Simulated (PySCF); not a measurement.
Cost against size for one kind of job: PySCF 2.14.0, delta-SCF UKS SCAN, pcX-2 on the ionised atom, pcseg-1 elsewhere, non-relativistic. Hardware: Arm Neoverse V1, one thread (shared host). Times come from a shared host and carry two figures at best. Peak memory is the resident size of the whole Python process, interpreter and libraries included.

```json
{"species (SMILES)": "S[SiH2]O[SiH2]S", "atoms": "11", "electrons": "74", "basis functions": "158", "SCF cycles": "72", "core holes": "5", "wall time": "27 s", "peak memory": "0.49 GiB"}
{"species (SMILES)": "C=C[CH2][Al]([F])[Cl]", "atoms": "11", "electrons": "62", "basis functions": "159", "SCF cycles": "139", "core holes": "8", "wall time": "43 s", "peak memory": "0.61 GiB"}
{"species (SMILES)": "C=C[Si@](C)(F)Cl", "atoms": "12", "electrons": "64", "basis functions": "164", "SCF cycles": "131", "core holes": "8", "wall time": "?", "peak memory": "?"}
{"species (SMILES)": "C=C(F)[SiH2]CCl", "atoms": "12", "electrons": "64", "basis functions": "164", "SCF cycles": "137", "core holes": "8", "wall time": "47 s", "peak memory": "0.60 GiB"}
{"species (SMILES)": "F[SiH2]C/C=C\\Cl", "atoms": "12", "electrons": "64", "basis functions": "164", "SCF cycles": "132", "core holes": "8", "wall time": "?", "peak memory": "?"}
{"species (SMILES)": "[NH3+][AlH2-][CH]1CC1", "atoms": "15", "electrons": "48", "basis functions": "166", "SCF cycles": "71", "core holes": "5", "wall time": "?", "peak memory": "?"}
```

**Question.** Estimate the withheld figures.

**Answer.** `C=C[Si@](C)(F)Cl`: 57 s, 0.58 GiB; `F[SiH2]C/C=C\Cl`: 58 s, 0.69 GiB; `[NH3+][AlH2-][CH]1CC1`: 37 s, 0.58 GiB.
